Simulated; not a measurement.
`F[SiH](F)[SiH](Cl)Cl` + `F[BH][GeH2][F]` → `F[Si](F)(F)[SiH](Cl)Cl` + `[BH2][GeH2][F]` at 500 K and 1 bar (redistribution).

Isolated molecules relaxed with PBE0-D4/def2-TZVP; ΔE leaves out vibrations. CCSD(T)/CBS adds triple-zeta CCSD(T) − MP2 to the extrapolated MP2 energy (def2 sets, frozen cores). For Ge outer-core shells are correlated without core-valence functions, which leaves a few kJ/mol of doubt a bond. Scalar relativity is left out up to krypton. Each species was taken in one conformer, which may not be the lowest.

```
                 species  CCSD(T)/CBS energy (Eh)  H − E (kJ/mol)  S (J/(mol·K))
  `F[SiH](F)[SiH](Cl)Cl`              -1698.73569           124.1          467.8
        `F[BH][GeH2][F]`              -2302.35660           124.2          377.5
`F[Si](F)(F)[SiH](Cl)Cl`              -1798.00739           114.5          489.6
        `[BH2][GeH2][F]`              -2203.09407           133.7          350.3
```

H − E and S are ideal-gas, rigid-rotor, harmonic terms from PBE0-D4/def2-TZVP, for one conformer and one mirror image of each species. 1 Eh = 2625.50 kJ/mol, R = 8.31446 J/(mol·K).

Problem. By hand: ΔE, ΔH, ΔS and ΔG.

Solution. ΔE = (-1798.00739) + (-2203.09407) − (-1698.73569) − (-2302.35660) = -0.00917 Eh = -24.1 kJ/mol. Δ(H − E) = 114.5 + 133.7 − 124.1 − 124.2 = -0.1, so ΔH = -24.2 kJ/mol. ΔS = 489.6 + 350.3 − 467.8 − 377.5 = -5.4 J/(mol·K). ΔG = -24.2 − 500 × (-5.4)/1000 = -21.5 kJ/mol.

Problem. By hand: the equilibrium constant, and the temperature at which ΔG would vanish if ΔH and ΔS stayed fixed.

Solution. log₁₀ K = −ΔG/(RT ln 10) = 2.2. ΔG = 0 at ΔH/ΔS = 4481 K, far beyond where these terms or the molecules hold.

The number of gas molecules stays the same, so ΔS is small and ΔH decides. A doubt of 5 kJ/mol in ΔE shifts log₁₀ K by 0.5 here. Other conformers and mirror images would add mixing entropy, several J/(mol·K) or more a flexible species. Modes under 60 cm⁻¹, often nearly free rotors, make the harmonic entropy too high. These are equilibria of isolated gas molecules and say nothing of rates. Largest T1 diagnostic: 0.013 (customary marks: 0.02 for closed shells, 0.045 for open ones).

Wall-clock times of runs on species here (7 to 8 atoms): PBE0-D4/def2-TZVP relaxation (4 runs), 15 to 23 s each on 2 to 4 threads, plus one NVIDIA H100 GPU for one of the runs; PBE0-D4/def2-TZVP vibrational analysis (4 runs), 64 s to 1.7 min each on 2 to 4 threads, plus one NVIDIA H100 GPU for one of the runs. They ran on various AMD EPYC, Arm Neoverse and Intel Xeon processors. The hosts and some GPUs were shared with other jobs. The program was a development build.
